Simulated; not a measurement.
Isolated molecules relaxed with PBE0-D4/def2-TZVP; ΔE leaves out vibrations. CCSD(T)/CBS is the MP2 limit (def2-TZVPP, def2-QZVPP) plus CCSD(T) − MP2 in def2-TZVPP, frozen cores. Functionals use def2-TZVPP. For Ge outer-core shells are correlated without core-valence functions, which leaves a few kJ/mol of doubt a bond. Scalar relativity is left out up to krypton. One conformer a species, not always the lowest.

Reaction (substitution at a C–N bond): `OC[NH][GeH3]` + `OB[SiH3]` → `OCOB[SiH3]` + `[NH2][GeH3]`

`OC[NH][GeH3]`:

Cartesian coordinates in Å:
```
O 0.199 0.791 -1.564
C -0.032 -0.530 -1.079
N -0.714 -0.502 0.164
Ge 0.126 0.328 1.588
H 0.731 0.740 -2.364
H -0.629 -1.096 -1.807
H 0.928 -1.046 -0.944
H -1.681 -0.229 0.051
H 1.561 -0.220 1.593
H -0.637 -0.101 2.852
H 0.148 1.866 1.512
```

`OB[SiH3]`:

```xyz
8

O    -1.392    0.839   -0.849
B    -0.452   -0.122   -0.722
Si    0.779   -0.106    0.888
H    -1.929    0.752   -1.642
H    -0.364   -0.974   -1.572
H     2.198   -0.026    0.433
H     0.636   -1.386    1.640
H     0.523    1.022    1.825
```

`OCOB[SiH3]`:

Cartesian coordinates in Å:
```
O 1.302 -0.024 1.258
C 0.046 0.507 1.497
O -0.391 1.341 0.435
B -0.572 0.849 -0.810
Si -0.271 -1.083 -1.371
H 1.951 0.685 1.282
H -0.633 -0.340 1.609
H 0.021 1.133 2.393
H -0.908 1.669 -1.621
H -0.369 -2.081 -0.270
H 1.085 -1.196 -1.981
H -1.261 -1.462 -2.420
```

`[NH2][GeH3]`:

```xyz
7

N     0.254   -1.133    0.033
Ge    0.026    0.695   -0.027
H    -0.094   -1.558    0.882
H    -0.160   -1.618   -0.752
H     0.648    1.177   -1.346
H    -1.448    1.160    0.029
H     0.774    1.277    1.182
```

Problem. Is it downhill or uphill in electronic energy at CCSD(T)/CBS, and by how much? (Estimate.)

Solution. The program gave: Uphill: ΔE = +7.2 kJ/mol.

Problem. What do these levels give: B2PLYP, r2SCAN, HF/def2-QZVPP, MP2/def2-QZVPP, HF/CBS(def2), CCSD/CBS(def2)? (Estimate.)

Solution. The calculation gave: B2PLYP 6.4, r2SCAN 3.7, HF/def2-QZVPP 3.4, MP2/def2-QZVPP 9.8, HF/CBS(def2) 3.4, CCSD/CBS(def2) 7.9 kJ/mol.

Largest T1 diagnostic among the species: 0.014.

Wall times of runs on species here (7 to 12 atoms): PBE0-D4/def2-TZVPP single point (4 runs), 1.4 to 3 s each; MP2/def2-QZVPP single point (4 runs), 9 to 33 s each; PBE0-D4/def2-TZVP relaxation (4 runs), 9 to 44 s each; PBE0-D4/def2-TZVP vibrational analysis (3 runs), 38 s to 2.2 min each; CCSD(T)/def2-TZVPP single point (4 runs), 19 s to 3.1 min each. They ran on 2 to 4 threads of Arm Neoverse V1 or Arm Neoverse V2 (where recorded). Some hosts were shared, so the times are rough. The program was a development build.
